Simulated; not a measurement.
Isoelectronic series with 4 electrons, each ion in its NIST ground configuration. All-electron calculation, Dirac Kohn-Sham, PBE, spin-unpolarised, spherical densities, finite nucleus; Fermi nuclear charge, rms radius of each element as measured or else 0.836 A^(1/3) + 0.57 fm. Program: a radial shooting solver on a logarithmic mesh with Libxc functionals. Total energies (hartree) and orbital eigenvalues (hartree):

| ion | configuration | E (hartree) | 2s1/2 | 1s1/2 |
|---|---|---|---|---|
| Be | [He] 2s2 | -14.63287 | -0.20615 | -3.90322 |
| Mg8+ | [He] 2s2 | -162.29726 | -11.37872 | -57.79838 |
| Ca16+ | [He] 2s2 | -471.93345 | -38.76430 | -176.4210 |
| Ni24+ | [He] 2s2 | -946.99453 | -82.72367 | -361.0058 |
| Kr32+ | [He] 2s2 | -1592.96681 | -143.8771 | -613.5863 |
| Ru40+ | [He] 2s2 | -2417.67342 | -223.1222 | -937.0766 |
| Te48+ | [He] 2s2 | -3431.75572 | -321.6920 | -1335.446 |
| Nd56+ | [He] 2s2 | -4649.4104 | -441.2442 | -1813.989 |
| Er64+ | [He] 2s2 | -6089.3792 | -583.9884 | -2379.681 |
| Os72+ | [He] 2s2 | -7776.8046 | -752.9044 | -3041.866 |
| Po80+ | [He] 2s2 | -9745.4749 | -952.0433 | -3813.050 |
| U88+ | [He] 2s2 | -12041.2787 | -1186.997 | -4710.110 |
| Fm96+ | [He] 2s2 | -14731.4099 | -1465.949 | -5757.729 |
| Hs104+ | [He] 2s2 | -17910.6015 | -1800.763 | -6990.314 |

Cost: 14 timed runs behind this needed 0.01 to 0.04 s of wall time each (median 0.02 s), on one thread (processor not recorded).
